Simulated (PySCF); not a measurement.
Highest harmonic wavenumber (cm⁻¹) of eight silicon and germanium compounds: PBE-D3(BJ) beside PBE0-D3(BJ), computed with PySCF for isolated molecules in the bases named; differences from unrounded values. The eight are the first of their class met in an unordered collection, after screening for sound electronic states; none was chosen by its value. Each level has its own optimised geometry.

| molecule | basis | PBE0-D3(BJ) | PBE-D3(BJ) | difference |
|---|---|---|---|---|
| CH3F3O3Si, SMILES O[Si](O)(O)C(F)(F)F | def2-SVP | 3941 | 3769 | -172 |
| C2H5ClF2Si, SMILES CC(F)([SiH2]Cl)F | def2-SVP | 3190 | … | … |
| CH₉NSi₄, SMILES [SiH3][Si@H]1[SiH2]C=N[SiH2]1 | def2-SVP | 3009 | 2907 | -102 |
| C2H11FSi3, SMILES F[SiH2][SiH2]CC[SiH3] | def2-SVP | 3108 | … | … |
| C₄H₁₀Si₂, SMILES C[Si@H]1C=CC[SiH2]1 | def2-SVP | 3177 | … | … |
| CH₁₂OSi₄, SMILES C([Si@H]([SiH2][SiH3])O)[SiH3] | def2-SVP | 3918 | 3745 | -173 |
| C3H7NOSi, SMILES C#CCN[SiH2]O | def2-SVP | 3899 | 3718 | -181 |
| C₃H₄F₂Si, SMILES C#CC(F)(F)[SiH3] | def2-SVP | 3485 | 3403 | -82 |

### Question
Complete the blanks. (Estimate from the structure and the level; the computed values follow.)

### Answer

- C2H5ClF2Si, SMILES CC(F)([SiH2]Cl)F, PBE-D3(BJ): 3098
- C2H5ClF2Si, SMILES CC(F)([SiH2]Cl)F, difference: -92
- C2H11FSi3, SMILES F[SiH2][SiH2]CC[SiH3], PBE-D3(BJ): 3018
- C2H11FSi3, SMILES F[SiH2][SiH2]CC[SiH3], difference: -90
- C₄H₁₀Si₂, SMILES C[Si@H]1C=CC[SiH2]1, PBE-D3(BJ): 3084
- C₄H₁₀Si₂, SMILES C[Si@H]1C=CC[SiH2]1, difference: -93

PBE-D3(BJ) lies below PBE0-D3(BJ) in 8 and above it in 0 of the eight; the mean signed difference is -123 and the largest -181 cm⁻¹.
